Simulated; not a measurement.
Reactions of C₂H₅NSe (`CN=C[SeH]`).

Gas-phase electronic energies from the program, PBE0-D4/def2-TZVP geometries. CCSD(T)/CBS adds triple-zeta CCSD(T) − MP2 to the extrapolated MP2 energy (def2 sets, frozen cores). This one scheme is used for every species. Double bonds are as drawn, so ΔE can hold a change between cis and trans. DFT in def2-TZVPP. Elements past krypton have def2 core potentials. For Ge, In, Mg, Se outer-core shells are correlated without core-valence functions, which leaves a few kJ/mol of doubt a bond. Scalar relativity is left out up to krypton. Each species was taken in one conformer, which may not be the lowest.

```tsv
reaction	CCSD(T)/CBS(def2) (eV)
`C/N=C/[SeH]` + `FC#[C][AlH2]` → `C/N=C\[Se][AlH2]` + `C#CF`	-0.52
`C/N=C/[SeH]` + BH₃ → `B[SeH]` + `C=NC`	?
`C/N=C/[SeH]` + `FC1N[SiH2]1` → `CN1[SiH2]C1F` + `N=C[SeH]`	0.07
`C/N=C/[SeH]` + `O[SiH2][SiH3]` → `O[SiH2][SiH2][SeH]` + `C=NC`	-1.00
`C/N=C/[SeH]` + `[BH2][GeH]([CH3])[OH]` → `[CH3][GeH]([OH])[SeH]` + `B/C=N/C`	-1.27
`C/N=C/[SeH]` + `N[SiH](O)S` → `N[Si](O)(S)[SeH]` + `C=NC`	?
`C/N=C/[SeH]` + `[CH3][InH][Cl]` → `[CH3][In]([Cl])[SeH]` + `C=NC`	-1.54
`C/N=C/[SeH]` + `Cl[CH2][GeH3]` → `Cl[CH2][GeH2][SeH]` + `C=NC`	?
`C/N=C/[SeH]` + NH₃ → `C/N=C\N` + H₂Se	-0.10
`C/N=C/[SeH]` + `[SiH3][O][Mg][SH]` → `C[S][Mg][O][SiH3]` + `N=C[SeH]`	0.16
```

**Question.** Fill in the missing values. (Best estimate.)

**Answer.** Computed: `C/N=C/[SeH]` + BH₃ → `B[SeH]` + `C=NC`: -1.33 eV; `C/N=C/[SeH]` + `N[SiH](O)S` → `N[Si](O)(S)[SeH]` + `C=NC`: -1.04 eV; `C/N=C/[SeH]` + `Cl[CH2][GeH3]` → `Cl[CH2][GeH2][SeH]` + `C=NC`: -0.91 eV.

Largest T1 diagnostic: 0.013, for `FC#[C][AlH2]`.

Wall times of runs on species here (3 to 11 atoms): PBE0-D4/def2-TZVPP single point (26 runs), 0.45 to 6.5 s each on 2 to 4 threads; PBE0-D4/def2-TZVP vibrational analysis (19 runs), 3.5 s to 2.4 min each on 2 to 4 threads, plus one NVIDIA H100 GPU for one of the runs. They ran on various AMD EPYC, Arm Neoverse and Intel Xeon processors (where recorded). Some hosts and some GPUs were shared, so the times are rough. The program was a development build.
